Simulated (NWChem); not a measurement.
Molecule: GaH$_{5}$O$_{2}$; SMILES of its parts O.[OH][GaH2]

```xyz
8

Ga     0.2742     0.5041    -0.0001
H      0.7511     1.0466    -1.4008
H      0.8250     0.8213     1.4424
O     -1.5078    -0.1068     0.0678
H     -2.0280     0.1126    -0.7261
O      0.4763    -1.6513    -0.0775
H     -0.5325    -1.5323    -0.0289
H      0.7347    -2.0104     0.7939
```
Atoms are numbered in this order, from 1.

Computed with NWChem. Pople sets run with spherical d functions. Structure relaxed at the PBE-D3(BJ)/def2-SVP level. Ions are spin-unrestricted doublets at the neutral geometry; other ion states weren't tried. Functional: LC-ωPBE (HJS hole) with 6-31G*; the question gives the range parameter ω in 1/bohr.

Q: What does the run give for range parameter (1/bohr) 0.05? Quantities: vertical ionisation energy, ΔSCF (eV); −ε(HOMO) (eV).

A: 
| Property | Value |
|---|---|
| vertical ionisation energy, ΔSCF (eV) | 9.73 |
| −ε(HOMO) (eV) | 7.04 |
